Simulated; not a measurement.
Reactions of F3H3Si2, SMILES `F[SiH2][SiH](F)F`.

Program: an electronic-structure code. Geometries: PBE0-D4/def2-TZVP. ΔE: electronic, gas phase. CBS: MP2 limit from def2 TZ/QZ plus the TZ coupled-cluster correction, frozen cores. This one scheme is used for every species. DFT in def2-TZVPP. Open shells (•) are unrestricted, without spin–orbit coupling. One conformer a species, not always the lowest.

| reaction | B2PLYP (eV) | ωB97X-V (eV) |
| --- | --- | --- |
| `F[SiH2][SiH](F)F` + CH₄ → `C[SiH2][SiH](F)F` + H–F | 1.35 | 1.29 |
| `F[SiH2][SiH](F)F` → `F[SiH2]F` + `F[SiH]` | 1.76 | 1.96 |
| `F[SiH2][SiH](F)F` + H₂O → `O[SiH](F)[SiH2]F` + H–F | 0.41 | 0.39 |
| `F[SiH2][SiH](F)F` + H₂ → `F[SiH](F)[SiH3]` + H–F | 1.01 | 0.99 |
| `F[SiH2][SiH](F)F` + `C=C[SiH2]O` → `C=C[SiH2]O[SiH](F)F` + `F[SiH3]` | -1.79 | -1.72 |
| `F[SiH2][SiH](F)F` + `BNC` → `BN(C)[SiH2]F` + `F[SiH2]F` | -0.81 | -0.77 |
| `F[SiH2][SiH](F)F` + `C[SiH2]O` → `C[SiH2]O[SiH2]F` + `F[SiH2]F` | -1.69 | -1.60 |
| `F[SiH2][SiH](F)F` → `F[SiH]F`• + `F[SiH2]`• | 3.31 | 3.56 |
| `F[SiH2][SiH](F)F` + H₂S → `F[SiH2][SiH](F)S` + H–F | 0.86 | 0.80 |
| `F[SiH2][SiH](F)F` + `CO[SiH2]S` → `CO[SiH2]S[SiH](F)F` + `F[SiH3]` | -0.98 | -1.00 |

Task: Give the CCSD(T)/CBS values in the same order. (An estimate is asked.)

Result: the program gave: 1.24, 1.83, 0.39, 0.96, -1.79, -0.85, -1.67, 3.54, 0.75, -1.04 eV.

Largest T1 diagnostic: 0.015, for `F[SiH]`.

Wall times of runs on species here: PBE0-D4/def2-TZVP vibrational analysis (20 runs), 0.15 s to 4.7 min each. They ran on 2 to 4 threads of various AMD EPYC and Arm Neoverse processors (where recorded), plus one NVIDIA H100 GPU for one of the runs. Some shared hosts and GPUs; development build.
